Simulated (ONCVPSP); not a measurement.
**Transferability test, ONCV potential for astatine (At)**

| Item | Value |
| --- | --- |
| Element | astatine (At) |
| Generator | ONCVPSP 4.0.1 |
| Type | optimised norm-conserving Vanderbilt (ONCV) |
| Functional | PBE |
| Relativity | scalar-relativistic |
| Frozen core | [Xe] |
| Valence charge | 31 |
| Reference configuration | 4f14 5d10 6s2 6p5 |
| Partial waves | 6s: rc 1.80 bohr, ncon 4, nbas 9, qcut 2.8 1/bohr, 2 projectors, debl 3.1 Ha; 6p: rc 2.00 bohr, ncon 5, nbas 8, qcut 4.6 1/bohr, 1 projector; 5d: rc 1.85 bohr, ncon 3, nbas 8, qcut 9 1/bohr, 2 projectors, debl 1.5 Ha; 4f: rc 0.55 bohr, ncon 3, nbas 7, qcut 35.1 1/bohr, 1 projector |
| Local potential | polynomial inside 0.35 bohr (lpopt 2, dvloc0 3 Ha) |
| Core correction | Teter function, fcfact 3.4, rcfact 1.65 |

Energies are relative to the spin-unpolarised reference configuration 4f14 5d10 6s2 6p5; without spin polarisation the order of configurations can differ from experiment.

```tsv
valence configuration	charge	ΔE all-electron (eV)	error AE − PS (meV)
4f14 5d10 6s2 6p4	+1	10.485	-2.6
4f14 5d10 6s2 6p2	+3	56.815	-7.3
4f14 5d10 6s1 6p5	+1	24.024	-4.7
```

Task: What are ΔE and the potential's error for 4f14 5d10 6s2 6p3?

Result: ΔE = 29.187 eV all-electron; the error (AE − PS) is -3.5 meV.

Note: ghosts flagged at negative energy: s at -1744.0 eV, s at -392.3 eV, p at -1418.4 eV, p at -214.8 eV, d at -3622.9 eV; GHOST(+) flagged for s at 161.4 eV. A true bound ghost makes a file unfit for plane-wave use.

Timing: the ONCVPSP run behind this took 3.5 s (wall time) on one thread (processor not recorded).
